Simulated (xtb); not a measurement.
Someone meant to run GFN2-xTB (xtb 6.7.1) on FGe, charge +1, singlet, at a GFN2-xTB geometry (a state made from the parent by changing its charge), atoms displaced at random by about 0.06 Å a coordinate.

Input for xtb:
```
$ xtb mol.xyz --gfn 2 --chrg 1 --uhf 0 --ohess --alpb benzzene --json

# file mol.xyz
2

F     -0.02835752    -0.02694497    -1.41632856
Ge    -0.01515969    -0.09149029     0.41089529
```

It wrote (shortened):

```
   ID    Z sym.   atoms
    1    9 F      1
    2   32 Ge     2

           -------------------------------------------------
          |                Calculation Setup                |
           -------------------------------------------------

########################################################################
[ERROR] Program stopped due to fatal error
-2- Could not setup defaults
-1- solv_model_loadInternalParam: solvent: 'benzzene' is not parametrized
########################################################################
```

Task: Find the mistake and give the fix.

Result: The solvent name is misspelt. The program stops before any SCF cycle: `-1- solv_model_loadInternalParam: solvent: 'benzzene' is not parametrized`. Mend: a solvent from the ALPB list, or none as in the mended run.
```diff
-$ xtb mol.xyz --gfn 2 --chrg 1 --uhf 0 --ohess --alpb benzzene --json
+$ xtb mol.xyz --gfn 2 --chrg 1 --uhf 0 --ohess --json
```
The mended run converges to -6.21491 Eh.
